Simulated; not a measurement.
Start from `CC(O)=S` and change one atom or group to get `OC(=S)O[SiH3]`.

PBE0-D4/def2-TZVP geometries, multiplicity 1. Each molecule was computed in one conformer, which needn't be the lowest.

```csv
property,`CC(O)=S`
LUMO energy (PBE/def2-TZVPP) / eV,-2.34
HOMO–LUMO gap (B3LYP/def2-TZVPP) / eV,4.85
size of the dipole moment (B3LYP/def2-TZVPP) / D,1.86
size of the dipole moment (PBE/def2-TZVPP) / D,1.90
LUMO energy (ωB97M-V/def2-TZVPP) / eV,0.76
LUMO energy (B3LYP/def2-TZVPP) / eV,-1.64
```

(1) What does the change do to each property? (Estimate.)

Results:

(1) Computed: 
```
                                        property  `OC(=S)O[SiH3]`  shift
               LUMO energy (PBE/def2-TZVPP) / eV            -1.96   0.38
           HOMO–LUMO gap (B3LYP/def2-TZVPP) / eV             5.61   0.76
size of the dipole moment (B3LYP/def2-TZVPP) / D             0.54  -1.32
  size of the dipole moment (PBE/def2-TZVPP) / D             0.64  -1.26
           LUMO energy (ωB97M-V/def2-TZVPP) / eV             1.19   0.43
             LUMO energy (B3LYP/def2-TZVPP) / eV            -1.24   0.40
```

With PBE0 the HOMO falls by 0.37 eV and the LUMO rises by 0.41 eV, so the gap widens by about 0.78 eV. PBE moves the HOMO by -0.37 eV and ωB97M-V by -0.35 eV. Dipoles are sizes alone; their direction can turn.

B3LYP here is the variant with VWN-RPA as its local correlation; programs differ in this.

Positive LUMOs are unbound, so they and the gaps depend on the basis.

Wall times of runs on species here (8 to 9 atoms): PBE0-D4/def2-TZVPP single point (2 runs), 2.6 to 3.2 s each on 2 to 4 threads; B97M-V/def2-TZVPP single point, 10 s on 2 threads; PBE0-D4/def2-TZVP relaxation (2 runs), 24 to 32 s each on 2 to 4 threads; PBE0-D4/def2-TZVP vibrational analysis, 98 s on 2 threads. The processor was Arm Neoverse V1. The hosts were shared, so the times are rough. The program was a development build.
